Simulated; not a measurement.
The numbers below are computed, except where a source is named.
Neutral hassium inside a hard spherical wall (all orbitals vanish at R), configuration held at [Rn] 5f14 6d6 7s2 and not refilled when levels cross. Code: a radial shooting solver on a logarithmic mesh with Libxc functionals. Model: scalar-relativistic Kohn-Sham, PBEsol, spin-polarised, spherical densities, finite nucleus; open shells are filled with parallel spins first (spin-orbit coupling, left out, can overturn this in heavy ions); Fermi nuclear charge, rms radius 5.97 fm (estimated from 0.836 A^(1/3) + 0.57 fm). Eigenvalues in eV for spin up, with the zero of energy where the potential of the charges vanishes at infinity; a dash marks a level that is unbound or too diffuse for the functional's potential to be trusted. A positive occupied level is held by the wall or, in an anion where self-interaction has pushed it up, behind a barrier. The pressure on the wall is -dE/dV.

| R (bohr) | E (hartree) | kinetic (hartree) | e(6p) | e(5f) | e(7s) | e(6d) | e(7p, empty) | e(7d, empty) | pressure (GPa) |
|---|---|---|---|---|---|---|---|---|---|
| free | -42515.7204 | 54594.334 | -47.794 | -42.930 | -8.379 | -6.006 | -1.264 | - | 0 |
| 20 | -42515.7204 | 54594.334 | -47.794 | -42.930 | -8.379 | -6.006 | -1.264 | - | < 0.0001 |
| 8 | -42515.7184 | 54594.356 | -47.679 | -42.813 | -8.290 | -5.903 | -0.797 | 4.946 | 0.0991 |
| 7 | -42515.7126 | 54594.408 | -47.458 | -42.586 | -8.113 | -5.709 | -0.271 | 6.922 | 0.510 |
| 6 | -42515.6893 | 54594.584 | -46.845 | -41.946 | -7.591 | -5.168 | 0.958 | 10.476 | 2.81 |
| 3.5 | -42514.4983 | 54600.488 | -36.757 | -30.683 | 5.493 | 5.060 | 23.768 | 51.631 | 378 |
| 3 | -42512.8700 | 54607.647 | -29.733 | -22.488 | 18.905 | 13.684 | 44.768 | 82.213 | 1320 |
| 1.5 | -42427.0559 | 54930.103 | 133.68 | 113.55 | 409.20 | 232.04 | 529.42 | 647.34 | 282000 |

Run times: 8 timed runs behind this took 0.31 to 0.38 s of wall time each (median 0.35 s), on one thread of Arm Neoverse V2. The hosts were shared with other jobs, which can slow a run.
